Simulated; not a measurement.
Input (PBE-QIDH/def2-TZVPD):

Input:
```yaml
crystal:
  periodic: [false, false, false]
  atoms:
    - {symbol: Nb, position_ang: [-0.00000000, -0.00000000, -0.27558383]}
    - {symbol: O, position_ang: [0.00000000, 0.00000000, 1.41236713]}
basis:
  gaussian:
    orbitals: def2-TZVPD
hamiltonian:
  xc: {name: PBE-QIDH}
magnetization: {spin_polarized: true, initial_magnetization: 3}
correlation: {electrons: outside_noble_gas}
```

End of the output:

```
WARN dft: RAYON_NUM_THREADS=1 ignored (pool sized by the plan → 1); use --threads N
Functional definition: PBE-QIDH
integrals: 0.03 GiB planned
608 factors; integrals over basis functions are off by at most 1.5e-3 eV
mean field: 0.27 GiB planned
mean field evaluation 1: about -3579.8637 eV, gradient 4.0e1 eV
mean field evaluation 2: about -3579.9539 eV, gradient 4.0e1 eV
mean field evaluation 4: about -3586.1181 eV, gradient 4.6e0 eV
mean field evaluation 8: about -3586.3552 eV, gradient 8.3e-1 eV
mean field evaluation 16: about -3586.3915 eV, gradient 8.3e-3 eV
mean field evaluation 32: about -3585.7248 eV, gradient 4.4e0 eV
mean field -3586.39147111 eV, -131.7974556200 hartree, gradient 5.1e-6 eV, S^2 3.801735; 4 other end points of the search recorded, 0 dependent functions left out
5 core orbitals not correlated
reference -3586.39148394 eV, -131.7974560913 hartree; 7, 4 occupied and 68, 71 virtual orbitals, 608 factors
second order -11.45861412 eV of doubles, -0.00000000 eV of singles
Total energy: -3590.21102198 eV, -131.9378215253 hartree
```
